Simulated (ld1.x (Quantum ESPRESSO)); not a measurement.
# Logarithmic derivatives: radium, TM semilocal

ld1.x (Quantum ESPRESSO) 7.5 input, shortened:

```
&input
   title='Ra', zed=88., rel=1, dft='PBE', iswitch=3,
   config='[Rn] 6d0 7s2 7p0'
 /
 &inputp
   pseudotype=1, tm=.true., lloc=2,
   nlcc=.true., rcore=2.80
 /
3
7S  1  0   2.00   0.00  4.20  4.20  0.0
7P  2  1   0.00   0.00  3.70  3.70  0.0
6D  3  2   0.00   0.00  4.20  4.20  0.0
 &test
   configts(1)='6d0 7s2 7p0'
 /
```

The phase is arctan(r·u′/u) with u = r·R(r), unwrapped; energies in Ry, scanned from -2 to 5 Ry. A pole is an energy at which the radial function vanishes at the test radius. The pseudo phase is shifted by a multiple of π to meet the all-electron one at the reference energy, and phase errors are pseudo minus all-electron; the curves can meet again beyond the range given. Levels narrower than the energy grid can be missing from the lists of poles.

```json
{"channel": "s", "radius (bohr)": "4.56", "reference energy (Ry)": "-0.24", "poles, all-electron": "0.44, 3.53", "poles, pseudo": "0.40, 2.30, 4.63", "unbroken range about the reference energy with phases within 0.05 rad": "below 0.9", "phase error 1 Ry above the reference energy (rad)": "-0.034"}
{"channel": "p", "radius (bohr)": "4.56", "reference energy (Ry)": "-0.07", "poles, all-electron": "-1.19, 1.20, 4.58", "poles, pseudo": "0.12, 1.92, 4.91", "unbroken range about the reference energy with phases within 0.05 rad": "-1.0 to 0.0", "phase error 1 Ry above the reference energy (rad)": "-2.993"}
{"channel": "d", "radius (bohr)": "4.56", "reference energy (Ry)": "-0.10", "poles, all-electron": "0.21, 2.51", "poles, pseudo": "0.21, 2.39", "unbroken range about the reference energy with phases within 0.05 rad": "below 1.0", "phase error 1 Ry above the reference energy (rad)": "-0.031"}
```

Phases in the p channel:

```json
{"E (Ry)": "-2.00", "all-electron": "1.397", "pseudo": "-1.739"}
{"E (Ry)": "-1.76", "all-electron": "1.380", "pseudo": "-1.751"}
{"E (Ry)": "-1.52", "all-electron": "1.349", "pseudo": "-1.767"}
{"E (Ry)": "-1.28", "all-electron": "1.133", "pseudo": "-1.787"}
{"E (Ry)": "-1.04", "all-electron": "-1.754", "pseudo": "-1.814"}
{"E (Ry)": "-0.80", "all-electron": "-1.817", "pseudo": "-1.852"}
{"E (Ry)": "-0.56", "all-electron": "-1.884", "pseudo": "-1.912"}
{"E (Ry)": "-0.32", "all-electron": "-1.999", "pseudo": "-2.019"}
{"E (Ry)": "-0.08", "all-electron": "-2.283", "pseudo": "-2.283"}
{"E (Ry)": "0.16", "all-electron": "-3.287", "pseudo": "-5.261"}
{"E (Ry)": "0.40", "all-electron": "-4.244", "pseudo": "-6.780"}
{"E (Ry)": "0.64", "all-electron": "-4.515", "pseudo": "-7.404"}
{"E (Ry)": "0.88", "all-electron": "-4.628", "pseudo": "-7.613"}
{"E (Ry)": "1.12", "all-electron": "-4.695", "pseudo": "-7.712"}
{"E (Ry)": "1.36", "all-electron": "-4.745", "pseudo": "-7.772"}
{"E (Ry)": "1.60", "all-electron": "-4.790", "pseudo": "-7.813"}
{"E (Ry)": "1.84", "all-electron": "-4.840", "pseudo": "-7.845"}
{"E (Ry)": "2.08", "all-electron": "-4.911", "pseudo": "-7.873"}
{"E (Ry)": "2.32", "all-electron": "-5.042", "pseudo": "-7.899"}
{"E (Ry)": "2.56", "all-electron": "-5.436", "pseudo": "-7.927"}
{"E (Ry)": "2.80", "all-electron": "-6.847", "pseudo": "-7.961"}
{"E (Ry)": "3.04", "all-electron": "-7.480", "pseudo": "-8.009"}
{"E (Ry)": "3.28", "all-electron": "-7.649", "pseudo": "-8.098"}
{"E (Ry)": "3.52", "all-electron": "-7.726", "pseudo": "-8.360"}
{"E (Ry)": "3.76", "all-electron": "-7.771", "pseudo": "-9.916"}
{"E (Ry)": "4.00", "all-electron": "-7.802", "pseudo": "-10.706"}
{"E (Ry)": "4.24", "all-electron": "-7.826", "pseudo": "-10.861"}
{"E (Ry)": "4.48", "all-electron": "-7.846", "pseudo": "-10.928"}
{"E (Ry)": "4.72", "all-electron": "-7.865", "pseudo": "-10.970"}
{"E (Ry)": "4.96", "all-electron": "-7.883", "pseudo": "-11.002"}
```

The calculation behind this took 2.4 s of wall time on one thread (processor not recorded).
